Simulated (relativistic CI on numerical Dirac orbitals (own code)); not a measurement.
**Calculated levels, Bh LXXXIX**

Computed by Dirac-Coulomb-Breit CI, orbitals from a KLI potential per configuration, a model potential for QED, unscaled Slater integrals (own radial code, finite nucleus).

Configuration list (outside the closed core [Ne]): 3s²3p⁶3d, 3s²3p⁵3d², 3s3p⁶3d², 3s²3p⁶4s, 3s²3p⁶4p, 3s²3p⁶4d, 3s²3p⁵3d4s, 3s²3p⁶4f, 3s²3p⁵3d4p, 3p⁶3d³, 3p⁵3d⁴, 3p⁵3d³4s. Double excitations out of closed p, d and f shells are left out; levels of such configurations are missing from the list, as are those of other unlisted configurations, and high levels can miss mixing partners. These lack a partner that the ground configuration has and come out too high: 3s²3p⁵3d4p.

The lowest level is 3s²3p⁶3d ²D3/2, with 100 % of that term; Hund's rules for 3s²3p⁶3d give ²D with J = 3/2, in agreement.

| No. | Configuration | Term | J | E (eV) | % | Next component (%) | jj configuration (%) |
| --- | --- | --- | --- | --- | --- | --- | --- |
| 1 | 3s²3p⁶3d | ²D | 3/2 | 0.00 | 100 |  | 3d3/2 (100) |
| 2 | 3p⁵3d²(3F) | ⁴D° | 3/2 | 415.56 | 33 | 28 ⁴F° | 3p3/2^3 3d3/2^2 (100) |
| 3 | 3p⁵3d²(3F) | ⁴D° | 1/2 | 424.30 | 74 | 24 ²P° | 3p3/2^3 3d3/2^2 (99) |
| 4 | 3s²3p⁶3d | ²D | 5/2 | 425.48 | 100 |  | 3d5/2 (100) |
| 5 | 3p⁵3d²(3F) | ⁴F° | 5/2 | 426.51 | 31 | 24 ²D° | 3p3/2^3 3d3/2^2 (100) |
| 6 | 3p⁵3d²(3F) | ²G° | 7/2 | 427.23 | 36 | 28 ²F° | 3p3/2^3 3d3/2^2 (100) |
| 7 | 3p⁵3d²(1S) | ²P° | 3/2 | 470.32 | 38 | 17 ²D° | 3p3/2^3 3d3/2^2 (100) |
| 8 | 3p⁵3d²(3F) | ⁴D° | 5/2 | 830.16 | 48 | 24 ²F° | 3p3/2^3 3d3/2 3d5/2 (100) |
| 9 | 3p⁵3d²(3F) | ⁴G° | 9/2 | 834.33 | 69 | 22 ²G° | 3p3/2^3 3d3/2 3d5/2 (100) |
| 10 | 3p⁵3d²(3F) | ⁴F° | 7/2 | 841.78 | 49 | 23 ⁴D° | 3p3/2^3 3d3/2 3d5/2 (100) |
| 11 | 3p⁵3d²(3F) | ⁴D° | 3/2 | 849.86 | 49 | 32 ²D° | 3p3/2^3 3d3/2 3d5/2 (100) |
| 12 | 3p⁵3d²(1G) | ²H° | 11/2 | 850.30 | 77 | 23 ⁴G° | 3p3/2^3 3d3/2 3d5/2 (100) |
| 13 | 3p⁵3d²(3P) | ⁴P° | 5/2 | 851.51 | 40 | 29 ²F° | 3p3/2^3 3d3/2 3d5/2 (100) |
| 14 | 3p⁵3d²(3F) | ²G° | 7/2 | 854.42 | 42 | 29 ²F° | 3p3/2^3 3d3/2 3d5/2 (100) |
| 15 | 3p⁵3d²(3P) | ²S° | 1/2 | 867.56 | 37 | 28 ⁴P° | 3p3/2^3 3d3/2 3d5/2 (100) |
| 16 | 3p⁵3d²(1G) | ²G° | 7/2 | 873.35 | 36 | 35 ²F° | 3p3/2^3 3d3/2 3d5/2 (100) |
| 17 | 3p⁵3d²(3P) | ⁴D° | 5/2 | 876.81 | 51 | 38 ²D° | 3p3/2^3 3d3/2 3d5/2 (100) |
| 18 | 3p⁵3d²(1G) | ²G° | 9/2 | 879.85 | 66 | 21 ²H° | 3p3/2^3 3d3/2 3d5/2 (100) |
| 19 | 3p⁵3d²(3P) | ⁴S° | 3/2 | 884.00 | 39 | 28 ²D° | 3p3/2^3 3d3/2 3d5/2 (100) |
| 20 | 3p⁵3d²(3F) | ²D° | 3/2 | 913.27 | 49 | 22 ⁴F° | 3p3/2^3 3d3/2 3d5/2 (100) |
| 21 | 3p⁵3d²(1G) | ²F° | 5/2 | 920.65 | 80 | 13 ²D° | 3p3/2^3 3d3/2 3d5/2 (100) |
| 22 | 3p⁵3d²(3P) | ²P° | 1/2 | 929.57 | 74 | 21 ⁴D° | 3p3/2^3 3d3/2 3d5/2 (99) |
| 23 | 3p⁵3d²(3F) | ⁴G° | 11/2 | 1257.27 | 77 | 23 ²H° | 3p3/2^3 3d5/2^2 (100) |
| 24 | 3p⁵3d²(1D) | ²D° | 5/2 | 1272.84 | 53 | 19 ²F° | 3p3/2^3 3d5/2^2 (100) |
| 25 | 3p⁵3d²(3F) | ⁴F° | 9/2 | 1275.04 | 53 | 41 ²G° | 3p3/2^3 3d5/2^2 (100) |
| 26 | 3p⁵3d²(1D) | ²F° | 7/2 | 1281.99 | 51 | 41 ⁴D° | 3p3/2^3 3d5/2^2 (100) |
| 27 | 3p⁵3d²(1D) | ²P° | 1/2 | 1294.88 | 60 | 26 ²S° | 3p3/2^3 3d5/2^2 (100) |
| 28 | 3p⁵3d²(3F) | ²F° | 7/2 | 1316.30 | 48 | 32 ⁴D° | 3p3/2^3 3d5/2^2 (100) |
| 29 | 3p⁵3d²(1S) | ²P° | 3/2 | 1332.98 | 50 | 27 ²D° | 3p3/2^3 3d5/2^2 (100) |
| 30 | 3p⁵3d²(3F) | ²D° | 5/2 | 1349.02 | 59 | 16 ²F° | 3p3/2^3 3d5/2^2 (99) |
| 31 | 3p⁵3d²(1S) | ²P° | 3/2 | 1351.63 | 62 | 13 ²D° | 3p3/2^3 3d5/2^2 (99) |
| 32 | 3p⁵3d²(3F) | ⁴G° | 5/2 | 2661.68 | 49 | 39 ²F° | 3p1/2 3p3/2^4 3d3/2^2 (100) |
| 33 | 3p⁵3d²(1S) | ²P° | 1/2 | 2735.36 | 53 | 34 ⁴D° | 3p1/2 3p3/2^4 3d3/2^2 (100) |
| 34 | 3p⁵3d²(3F) | ²D° | 3/2 | 2740.29 | 48 | 29 ⁴F° | 3p1/2 3p3/2^4 3d3/2^2 (100) |
| 35 | 3s3d²(3F) | ⁴F | 3/2 | 3066.98 | 71 | 25 ²D | 3s 3d3/2^2 (100) |
| 36 | 3p⁵3d²(3F) | ⁴G° | 7/2 | 3075.70 | 50 | 22 ²G° | 3p1/2 3p3/2^4 3d3/2 3d5/2 (100) |
| 37 | 3s²3p⁵3d² | ²D° | 5/2 | 3079.77 | 24 | 23 ⁴F° | 3p1/2 3p3/2^4 3d3/2 3d5/2 (100) |
| 38 | 3s3d²(3F) | ⁴F | 5/2 | 3083.34 | 35 | 33 ²F | 3s 3d3/2^2 (100) |
| 39 | 3p⁵3d²(3P) | ⁴D° | 3/2 | 3089.90 | 40 | 26 ²D° | 3p1/2 3p3/2^4 3d3/2 3d5/2 (100) |
| 40 | 3p⁵3d²(3P) | ⁴P° | 1/2 | 3095.70 | 49 | 28 ⁴D° | 3p1/2 3p3/2^4 3d3/2 3d5/2 (100) |
| 41 | 3p⁵3d²(1G) | ²H° | 9/2 | 3097.00 | 57 | 31 ²G° | 3p1/2 3p3/2^4 3d3/2 3d5/2 (100) |
| 42 | 3s3d²(3P) | ⁴P | 1/2 | 3118.98 | 46 | 37 ²S | 3s 3d3/2^2 (100) |
| 43 | 3p⁵3d²(3F) | ²D° | 5/2 | 3144.09 | 32 | 26 ⁴D° | 3p1/2 3p3/2^4 3d3/2 3d5/2 (100) |
| 44 | 3p⁵3d²(1G) | ²F° | 7/2 | 3150.70 | 53 | 29 ²G° | 3p1/2 3p3/2^4 3d3/2 3d5/2 (100) |
| 45 | 3p⁵3d²(3P) | ²P° | 3/2 | 3161.22 | 38 | 22 ⁴D° | 3p1/2 3p3/2^4 3d3/2 3d5/2 (100) |

Energies count from the lowest computed level; ° marks odd parity. Percentages are summed over parent terms; the parents shown are those of the largest component, closed shells are left out there. Filled j subshells are mostly left out of the jj labels.

The mean weight of the leading LS term, summed over parents, in these 45 levels is 53 %, and that of the leading jj configuration (from the same eigenvectors) 100 %, so jj coupling describes them better and the LS labels are nominal.

At this charge energies of transitions that change n are usually good to better than 1 %, and those within a shell (Δn = 0) to a few per cent.

LS names give the leading component of a level, which can be under half, so a name can repeat, a term be missing and a line seem to break the LS rules.

Cost: the calculation behind this took 0.87 s of wall time on one thread of Intel Xeon Platinum 8259CL (Skylake/Cascade Lake). The host was shared with other jobs, which can slow a run.
